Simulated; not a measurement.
Values are calculated unless marked as measured or tabulated.
Cu+, 28 electrons, occupied as [Ar] 3d10 (the NIST ground configuration). Code: a radial shooting solver on a logarithmic mesh with Libxc functionals. Model: scalar-relativistic Kohn-Sham, exchange-only r2SCAN, spin-polarised, spherical densities, finite nucleus; meta-GGA in the generalised Kohn-Sham scheme; Fermi nuclear charge, rms radius 3.8823 fm.

Unscreened Slater integrals over Kohn-Sham orbitals (eV). They are taken over the spin-up orbitals.

\begin{tabular}{lr}
integral & value \\ \hline
F0(3d,3d) & 25.588 \\
F2(3d,3d) & 11.372 \\
F4(3d,3d) & 6.9927 \\
F0(3d,3p) & 28.700 \\
F2(3d,3p) & 13.188 \\
G1(3d,3p) & 16.306 \\
G3(3d,3p) & 9.8008 \\
F0(3d,3s) & 29.314 \\
G2(3d,3s) & 12.273 \\
F0(3d,2p) & 37.089 \\
F2(3d,2p) & 6.7970 \\
G1(3d,2p) & 5.0188 \\
G3(3d,2p) & 2.8488 \\
F0(3p,3p) & 32.807 \\
F2(3p,3p) & 16.359 \\
F0(3p,3s) & 33.585 \\
G1(3p,3s) & 22.215 \\
F0(3p,2p) & 44.718 \\
F2(3p,2p) & 8.8231 \\
G0(3p,2p) & 3.3936 \\
G2(3p,2p) & 3.5668 \\
F0(3s,3s) & 34.434 \\
F0(3s,2p) & 45.913 \\
G1(3s,2p) & 3.7177 \\
F0(2p,2p) & 120.44 \\
F2(2p,2p) & 56.829 \\
\end{tabular}

Timing: the run behind this needed 0.18 s of wall time on one thread (processor not recorded).
